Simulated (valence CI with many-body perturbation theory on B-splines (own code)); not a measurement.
# Lv100+: input, log and results

Computed by configuration interaction combined with many-body perturbation theory (CI+MBPT): six valence electrons over a frozen Dirac-Fock core [Ne], radial functions for each j: 9 s, 9 p, 8 d, 6 f, 3 g, 1 h, with the one-electron correlation potential Σ1 (screened to all orders), the two-electron term Σ2, the three-electron term Σ3, Breit, model QED; selected single and double excitations, second order for the rest, scaled by the run's own slope (own B-spline code, finite nucleus).

Command, and the settings that its task file holds:

```sh
python run_cv.py task.json out
```

```
atom Lv  Z=116  mass_number=293  rms_radius_fm=6.1226
core [Ne]
valence 3s2 3p4
avg = 1
basis = M
breit = 1
cap = 60000
capref = 1200
cscale = 1
de = 0.0
dress = 0
eps = 2e-08
extrap = 1
h = 0.27
hh = 1
l2 = 3
lcore = 6
maxit = 60
n2 = 5
natural = 1
nlev = 35
nno = [5, 5, 5, 4, 2, 1]
nroot = 26
nsp = [4, 4, 3, 2, 1, 0]
pt2 = 1
qed = 1
rpa = 1
s1 = 1
s2 = 1
s3 = 1
screen = 1
tol = 2e-05
whole = 1
```

It took 7.2 min on 1 thread of Intel(R) Xeon(R) Processor @ 2.30GHz (shared host).

Log. The first blocks belong to the next ion, which gives the ionisation energy. Fields: 2J, parity (1 odd), roots, reference size, generating configurations, candidates as configurations/state functions, variational space P, stored matrix elements, Davidson steps; e2 is the range of second-order energies in hartree. The first line gives the box (bohr), its intervals, the orbitals and the steps of their self-consistent field. Window is the range of levels sought, series limit the energy at which the first omitted orbital would enter, core excitation an estimate of the first excitation out of the core, left out the lowest levels not solved, and shifts from estimates the range by which levels moved from their first estimate, all in cm⁻¹.

```
rmax 1.1 intervals 53 orbitals 63 references ['3s2 3p4', '3s2 3p3 3d', '3s 3p5', '3s2 3p2 3d2', '3s 3p4 3d'] scf 3 t 0.7
2J=3 par=1 roots 2 ref 33 generators 2 cand 6159/25898 P 1632/5999 nnz 5.1e+06 it 5
2J=3 par=1 roots 2 ref 33 generators 5 cand 12786/95772 P 3845/16814 nnz 3.6e+07 it 5
   second order: generators 10 cand 19296/203401 e2 -0.00010 -0.00004
reference levels 606, estimated 214, window 35588734 1/cm; series limit 106109792, core excitation 154864572
2J=4 par=0 roots 12 ref 47 generators 11 cand 34568/597251 P 2064/11986 nnz 1.1e+07 it 10
2J=4 par=0 roots 12 ref 47 generators 16 cand 40161/793982 P 7174/59964 nnz 1.8e+08 it 10
   second order: generators 33 cand 63233/1319535 e2 -0.01879 -0.00225
2J=0 par=0 roots 6 ref 18 generators 8 cand 27063/141583 P 4640/11997 nnz 7e+06 it 5
2J=0 par=0 roots 6 ref 18 generators 10 cand 26144/136571 P 14748/55719 nnz 1.3e+08 it 5
   second order: generators 27 cand 38776/225213 e2 -0.00034 -0.00002
2J=4 par=1 roots 7 ref 102 generators 7 cand 26631/471254 P 1860/11977 nnz 1.3e+07 it 5
2J=4 par=1 roots 7 ref 102 generators 12 cand 37583/759838 P 6123/55084 nnz 1.9e+08 it 7
   second order: generators 20 cand 46156/1002680 e2 -0.00698 -0.00222
2J=6 par=1 roots 5 ref 95 generators 5 cand 20523/318331 P 1888/12000 nnz 1.3e+07 it 5
2J=6 par=1 roots 5 ref 95 generators 9 cand 30640/799587 P 5609/53841 nnz 1.9e+08 it 5
   second order: generators 15 cand 38999/1074320 e2 -0.00619 -0.00248
2J=2 par=1 roots 7 ref 81 generators 7 cand 25910/329399 P 2327/11992 nnz 1.1e+07 it 7
2J=2 par=1 roots 7 ref 81 generators 13 cand 36144/488907 P 7936/58746 nnz 2.1e+08 it 7
   second order: generators 22 cand 42373/653078 e2 -0.00295 -0.00088
2J=0 par=1 roots 3 ref 31 generators 5 cand 21343/114062 P 4015/12000 nnz 9.7e+06 it 5
2J=0 par=1 roots 3 ref 31 generators 10 cand 28926/163813 P 9430/35662 nnz 8e+07 it 5
   second order: generators 12 cand 29526/176102 e2 -0.00015 -0.00004
2J=8 par=1 roots 3 ref 68 generators 3 cand 14637/226768 P 1928/11998 nnz 1.3e+07 it 5
2J=8 par=1 roots 3 ref 68 generators 7 cand 27276/649458 P 5397/54287 nnz 2.2e+08 it 5
   second order: generators 13 cand 33493/936785 e2 -0.00296 -0.00144
2J=6 par=0 roots 6 ref 35 generators 6 cand 28367/635879 P 1624/12000 nnz 1.2e+07 it 5
2J=6 par=0 roots 6 ref 35 generators 8 cand 32505/735814 P 5276/55961 nnz 1.9e+08 it 8
   second order: generators 21 cand 55415/1325557 e2 -0.01629 -0.00464
2J=8 par=0 roots 5 ref 26 generators 7 cand 28641/610380 P 2184/11999 nnz 1e+07 it 5
2J=8 par=0 roots 5 ref 26 generators 8 cand 28782/686830 P 6704/59986 nnz 1.9e+08 it 5
   second order: generators 20 cand 50289/1268033 e2 -0.00877 -0.00250
2J=2 par=0 roots 9 ref 32 generators 8 cand 32777/411972 P 2013/11991 nnz 1.1e+07 it 10
2J=2 par=0 roots 9 ref 32 generators 10 cand 34904/462857 P 7449/59424 nnz 1.9e+08 it 9
   second order: generators 24 cand 53013/795884 e2 -0.00947 -0.00158
2J=10 par=1 roots 1 ref 38 generators 2 cand 15053/314577 P 1714/11997 nnz 1.6e+07 it 5
2J=10 par=1 roots 1 ref 38 generators 2 cand 13822/305109 P 4399/48626 nnz 2.7e+08 it 5
   second order: generators 7 cand 24460/628686 e2 -0.00032 -0.00032
left out: unestimated 38767883, estimated 37843633, shifts from estimates -310 to 148
operators 1.2
```

The Davidson iterations converged.

No measured spectrum was set against this ion. As an estimate, large intervals hold to a few tenths of a per cent, small ones and those within an open d or f shell to about a per cent. Among the levels kept, up to 1800 cm⁻¹ of a level comes from second order outside the variational space, and about a tenth of that is noise between levels of different J, which matters for small intervals. The start configuration was taken from a lighter ion of the sequence.

```yaml
Valence_energy: -4503.436 hartree
Ionisation_energy: 17274 eV
Reference_configurations_for_the_orbitals: 3s2 3p4, 3s2 3p3 3d, 3s 3p5, 3s2 3p2 3d2, 3s 3p4 3d
Radial_orbitals: 63
Box_radius: 1.135 bohr
Largest_variational_space: 59986
Lowest_levels: (3s^2 3p1/2^2 3p3/2^2) J=2 0.0, (3s^2 3p1/2^2 3p3/2^2) J=0 36.1, (3s^2 3p1/2^2 3p3/2 3d3/2) J=2 426.1, (3s^2 3p1/2^2 3p3/2 3d3/2) J=3 441.2, (3s^2 3p1/2^2 3p3/2 3d3/2) J=1 442.9, (3s^2 3p1/2^2 3p3/2 3d3/2) J=0 444.2, (3s^2 3p1/2^2 3d3/2^2) J=2 871.1, (3s^2 3p1/2^2 3d3/2^2) J=0 919.4, (3s^2 3p1/2^2 3p3/2 3d5/2) J=4 1062.0, (3s^2 3p1/2^2 3p3/2 3d5/2) J=2 1080.1, (3s^2 3p1/2^2 3p3/2 3d5/2) J=3 1109.3, (3s^2 3p1/2^2 3p3/2 3d5/2) J=1 1131.5, (3s^2 3p1/2^2 3d3/2 3d5/2) J=3 1518.6, (3s^2 3p1/2^2 3d3/2 3d5/2) J=2 1537.7 eV
```

Levels are named by their leading jj configuration (3d3/2^4 stands for four electrons in 3d with j = 3/2), which in mixed levels can hold well under half, so a name can repeat and another be missing.
